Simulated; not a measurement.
Two members of one family ((LiF)n off), computed with an electronic-structure code in the gas phase. HOMO and LUMO are taken over both spins. The structures are stationary points that may keep the symmetry of their start.

First: Li2F⁺ (singlet, charge 1, PBE0-D4/def2-TZVP geometry).

Cartesian coordinates in Å:
```
Li -1.426 0.813 -0.232
Li 1.426 -0.813 0.232
F 0.000 0.000 0.000
```

```tsv
level	HOMO (eV)	LUMO (eV)	gap (eV)
PBE-D4/def2-SVP	-12.82	-5.49	7.33
B3LYP-D4/6-31G	-14.37	-5.35	9.02
PBE0-D4/def2-TZVP	-15.08	-4.84	10.24
CAM-B3LYP-D4/def2-TZVP	-16.76	-4.53	12.23
LC-ωPBE/def2-TZVP	-18.04	-3.65	14.39
```

Second: Li2F2⁺ (doublet, charge 1, PBE0-D4/def2-TZVP geometry).

Cartesian coordinates in Å:
```
Li -1.097 -1.102 0.201
Li 1.097 1.102 -0.201
F -0.419 0.541 0.681
F 0.419 -0.541 -0.681
```

Q: Estimate how these quantities change from the first to the second (second minus first).

A: 
```csv
level,Δ HOMO (eV),Δ LUMO (eV),Δ gap (eV)
PBE-D4/def2-SVP,-0.90,-6.50,-5.60
B3LYP-D4/6-31G,-1.14,-5.56,-4.42
PBE0-D4/def2-TZVP,-1.19,-5.91,-4.72
CAM-B3LYP-D4/def2-TZVP,-1.17,-5.20,-4.04
LC-ωPBE/def2-TZVP,-1.17,-4.91,-3.73
```

Run times: 14 timed runs behind this (inputs of 3 to 4 atoms) took 0.25 to 3.3 s of wall time each (median 0.38 s), on 2 to 4 threads of Arm Neoverse V2. The hosts were shared with other jobs. The program was a development build.
